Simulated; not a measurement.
Values are calculated unless marked as measured or tabulated.
Question: Ionisation of the mendelevium ion Md2+, [Rn] 5f13, to Md3+, [Rn] 5f12, under several functionals. Scalar-relativistic Kohn-Sham, spin-unpolarised, spherical densities, finite nucleus; a radial shooting solver on a logarithmic mesh with Libxc functionals. Known Delta-SCF values: MS2 meta-GGA 27.957 eV; SOGGA 27.897 eV. What does B86b exchange with PBE correlation give, and what is its highest occupied eigenvalue?

Answer: 27.990 eV by Delta-SCF; the 5f eigenvalue is -20.352 eV. NIST: 24.3 eV (semi-empirical).

Beside tabulated values, note that spin-unpolarised runs miss the spin-polarisation part of the exchange energy of open shells, and scalar-relativistic runs lack spin-orbit coupling.

Time and hardware: 20 timed runs behind this took 0.22 to 0.26 s of wall time each (median 0.25 s), on one thread (processor not recorded).
